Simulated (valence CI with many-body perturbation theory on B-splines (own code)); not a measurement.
The numbers below are computed, except where a source is named.
**Level structure of Pu⁴³⁺**

Level of theory: configuration interaction combined with many-body perturbation theory (CI+MBPT): five valence electrons over a frozen Dirac-Fock core [Kr] 4d10, radial functions for each j: 7 s, 7 p, 7 d, 7 f, 4 g, 2 h, with the one-electron correlation potential Σ1, the two-electron term Σ2, the three-electron term Σ3, Breit, model QED; selected CI, second order for the rest, scaled by the run's own slope (own B-spline code, finite nucleus).

No measured spectrum was set against this ion. As an estimate, large intervals hold to a few tenths of a per cent, small ones and those within an open d or f shell to about a per cent. Among the levels kept, up to 540 cm⁻¹ of a level comes from second order outside the variational space, and about a tenth of that is noise between levels of different J, which matters for small intervals. Only levels of the ground parity were solved; by the run's estimate the other parity begins above the list, which can be wrong where configurations are misplaced.

Levels 1 to 45 of 50, with energies above the lowest level, (4f5/2^5) J=5/2. "Leading %" is the weight of the configuration and term that name the level; weights of strongly mixed levels are sums over their largest components and can fall short, so below about 35 % the name and the second component can differ from the true leading terms, or belong to a minority configuration. In the jj column 3d3/2^4 stands for four electrons in 3d with j = 3/2.

| No. | Configuration | Term | J | E (eV) | Leading % | Leading jj | g |
| --- | --- | --- | --- | --- | --- | --- | --- |
| 1 | 4f⁵ | ⁴G° | 5/2 | 0.000 | 36 | 4f5/2^5 (93 %) | 0.708 |
| 2 | 4f⁵ | ⁶H° | 7/2 | 11.642 | 47 | 4f5/2^4 4f7/2 (93 %) | 0.953 |
| 3 | 4f⁵ | ⁶H° | 5/2 | 13.106 | 32 | 4f5/2^4 4f7/2 (89 %) | 0.915 |
| 4 | 4f⁵ | ⁶F° | 3/2 | 13.922 | 36 | 4f5/2^4 4f7/2 (95 %) | 0.849 |
| 5 | 4f⁵ | ⁶F° | 1/2 | 15.465 | 45 | 4f5/2^4 4f7/2 (88 %) | -0.165 |
| 6 | 4f⁵ | ⁶H° | 9/2 | 16.722 | 36 | 4f5/2^4 4f7/2 (80 %) | 1.013 |
| 7 | 4f⁵ | ²L° | 15/2 | 16.893 | 27 | 4f5/2^4 4f7/2 (97 %) | 0.996 |
| 8 | 4f⁵ | ⁴I° | 11/2 | 18.412 | 23 | 4f5/2^4 4f7/2 (86 %) | 1.016 |
| 9 | 4f⁵ | ⁴I° | 13/2 | 19.093 | 22 | 4f5/2^4 4f7/2 (87 %) | 1.008 |
| 10 | 4f⁵ | ⁶F° | 7/2 | 19.611 | 27 | 4f5/2^4 4f7/2 (71 %) | 1.123 |
| 11 | 4f⁵ | ⁴G° | 9/2 | 22.238 | 17 | 4f5/2^4 4f7/2 (73 %) | 1.129 |
| 12 | 4f⁵ | ⁴P° | 5/2 | 24.371 | 21 | 4f5/2^4 4f7/2 (70 %) | 1.321 |
| 13 | 4f⁵ | ⁴G° | 11/2 | 25.210 | 28 | 4f5/2^4 4f7/2 (69 %) | 1.162 |
| 14 | 4f⁵ | ⁴P° | 3/2 | 27.104 | 29 | 4f5/2^4 4f7/2 (83 %) | 1.600 |
| 15 | 4f⁵ | ⁴I° | 9/2 | 27.646 | 26 | 4f5/2^3 4f7/2^2 (84 %) | 0.999 |
| 16 | 4f⁵ | ⁶F° | 5/2 | 28.012 | 27 | 4f5/2^3 4f7/2^2 (88 %) | 0.904 |
| 17 | 4f⁵ | ⁴M° | 15/2 | 28.922 | 34 | 4f5/2^3 4f7/2^2 (95 %) | 1.069 |
| 18 | 4f⁵ | ⁴F° | 3/2 | 29.182 | 51 | 4f5/2^3 4f7/2^2 (93 %) | 0.735 |
| 19 | 4f⁵ | ⁶H° | 11/2 | 29.238 | 38 | 4f5/2^3 4f7/2^2 (78 %) | 1.029 |
| 20 | 4f⁵ | ⁶H° | 13/2 | 29.842 | 36 | 4f5/2^3 4f7/2^2 (84 %) | 1.049 |
| 21 | 4f⁵ | ²P° | 1/2 | 30.137 | 56 | 4f5/2^3 4f7/2^2 (87 %) | 0.256 |
| 22 | 4f⁵ | ²G° | 7/2 | 30.484 | 27 | 4f5/2^3 4f7/2^2 (75 %) | 0.992 |
| 23 | 4f⁵ | ⁴M° | 17/2 | 30.984 | 54 | 4f5/2^3 4f7/2^2 (99 %) | 1.015 |
| 24 | 4f⁵ | ⁴G° | 7/2 | 32.191 | 39 | 4f5/2^3 4f7/2^2 (86 %) | 1.004 |
| 25 | 4f⁵ | ⁶F° | 9/2 | 33.183 | 31 | 4f5/2^3 4f7/2^2 (70 %) | 1.064 |
| 26 | 4f⁵ | ²D° | 5/2 | 33.249 | 22 | 4f5/2^3 4f7/2^2 (69 %) | 1.097 |
| 27 | 4f⁵ | ⁴L° | 15/2 | 33.711 | 50 | 4f5/2^3 4f7/2^2 (94 %) | 1.001 |
| 28 | 4f⁵ | ⁴H° | 9/2 | 33.877 | 32 | 4f5/2^3 4f7/2^2 (90 %) | 1.032 |
| 29 | 4f⁵ | ⁴M° | 19/2 | 34.067 | 34 | 4f5/2^3 4f7/2^2 (93 %) | 1.033 |
| 30 | 4f⁵ | ²N° | 21/2 | 34.476 | 46 | 4f5/2^3 4f7/2^2 (97 %) | 1.038 |
| 31 | 4f⁵ | ⁴P° | 3/2 | 34.641 | 35 | 4f5/2^3 4f7/2^2 (84 %) | 1.475 |
| 32 | 4f⁵ | ⁴H° | 11/2 | 34.743 | 24 | 4f5/2^3 4f7/2^2 (89 %) | 1.055 |
| 33 | 4f⁵ | ²M° | 17/2 | 34.983 | 49 | 4f5/2^3 4f7/2^2 (97 %) | 1.002 |
| 34 | 4f⁵ | ⁴D° | 7/2 | 35.084 | 29 | 4f5/2^4 4f7/2 (47 %) | 1.357 |
| 35 | 4f⁵ | ⁴K° | 13/2 | 35.108 | 50 | 4f5/2^3 4f7/2^2 (93 %) | 0.985 |
| 36 | 4f⁵ | ⁴I° | 13/2 | 35.519 | 30 | 4f5/2^3 4f7/2^2 (95 %) | 1.039 |
| 37 | 4f⁵ | ⁴G° | 5/2 | 36.311 | 38 | 4f5/2^3 4f7/2^2 (86 %) | 0.850 |
| 38 | 4f⁵ | ⁴F° | 9/2 | 36.618 | 25 | 4f5/2^3 4f7/2^2 (89 %) | 1.070 |
| 39 | 4f⁵ | ²I° | 11/2 | 36.669 | 26 | 4f5/2^3 4f7/2^2 (61 %) | 1.073 |
| 40 | 4f⁵ | ²K° | 15/2 | 38.143 | 38 | 4f5/2^3 4f7/2^2 (90 %) | 1.078 |
| 41 | 4f⁵ | ⁴G° | 5/2 | 38.351 | 37 | 4f5/2^3 4f7/2^2 (89 %) | 1.139 |
| 42 | 4f⁵ | ⁴D° | 7/2 | 38.653 | 22 | 4f5/2^3 4f7/2^2 (73 %) | 1.108 |
| 43 | 4f⁵ | ²H° | 11/2 | 39.284 | 42 | 4f5/2^3 4f7/2^2 (88 %) | 1.014 |
| 44 | 4f⁵ | ²D° | 3/2 | 39.648 | 26 | 4f5/2^3 4f7/2^2 (92 %) | 1.290 |
| 45 | 4f⁵ | ⁴H° | 7/2 | 39.742 | 23 | 4f5/2^3 4f7/2^2 (84 %) | 0.994 |

Where two levels of one J and parity lie close, their mixing, g and order are uncertain.

The ionisation energy to 4f⁴ ⁵I4 of the next ion comes out as 2086.6 eV (NIST: 2070 ± 100 eV (theoretical)). All 50 levels together are meant to be complete up to 42.196 eV.

Timing: the run behind this took 9.4 min on one thread of Intel Xeon at 2.3 GHz. The host was shared with other jobs, which can slow a run.
